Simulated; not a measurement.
Total energies of (Me)2Ti(OSiH2)2O (C₂H₁₀O₃Si₂Ti) from the program at PBE0-D4/def2-TZVP, gas phase (1 Eh = 27.2114 eV = 2625.5 kJ/mol). The reference geometry is relaxed at PBE-D4/def2-SVP.

```xyz
18

Ti   -0.590   -0.416    0.075
C    -1.986   -0.792   -1.410
C    -1.150   -1.415    1.802
O    -0.449    1.356    0.380
Si    0.855    2.418    0.240
O     2.191    1.541   -0.272
Si    2.489   -0.064   -0.658
O     1.056   -0.930   -0.453
H    -2.002   -1.884   -1.622
H    -2.987   -0.480   -1.038
H    -1.764   -0.245   -2.350
H    -2.139   -1.031    2.138
H    -0.415   -1.287    2.624
H    -1.243   -2.499    1.567
H     0.534    3.463   -0.784
H     1.150    3.019    1.580
H     3.532   -0.605    0.271
H     2.919   -0.150   -2.091
```

```tsv
state	geometry	energy (Eh)
charge 0 singlet	reference	-1736.02427
charge 1 doublet	reference	-1735.67843
charge 1 doublet	relaxed at PBE-D4/def2-SVP	-1735.69812
free Ti atom (triplet)	–	-849.14317
free C atom (triplet)	–	-37.80537
free O atom (triplet)	–	-75.01860
free Si atom (triplet)	–	-289.24943
free H atom (doublet)	–	-0.50104
```

Question: Work out the vertical ionisation energy to the doublet.

Answer: E(charge 1 doublet) − E(charge 0 singlet) = -1735.67843 − (-1736.02427) = 0.34584 Eh = 9.41 eV. For comparison, −ε of the highest occupied level is 7.71 eV at this level, 1.70 eV less.

Question: How much does the charge 1 doublet relax, and what is the adiabatic ionisation energy?

Answer: Relaxation: -1735.67843 − (-1735.69812) = 0.01969 Eh = 0.54 eV. Adiabatic ionisation energy: 0.32615 Eh = 8.87 eV, without zero-point energy. 

Question: What is the binding energy per atom against free atoms?

Answer: Atoms: 1 × (-849.14317) + 2 × (-37.80537) + 3 × (-75.01860) + 2 × (-289.24943) + 10 × (-0.50104) = -1733.31897 Eh. Binding: -1733.31897 − (-1736.02427) = 2.70530 Eh = 73.62 eV, or 4.09 eV for each of 18 atoms (no zero-point energy, no counterpoise term).

Timing: 3 timed runs behind this (PBE0-D4/def2-TZVP single point; inputs of 18 atoms) took 9 to 10 s of wall time each, on one NVIDIA H100 GPU, with 2 threads of AMD EPYC 7R13. Launch command: `dft run in.yaml --threads 2 --pin off --events-out ev --progress --plain --max-ram 32768MiB --backend cuda --devices 0, --max-vram 18GiB`. The hosts and some GPUs were shared, so the times are rough. The program was a development build.
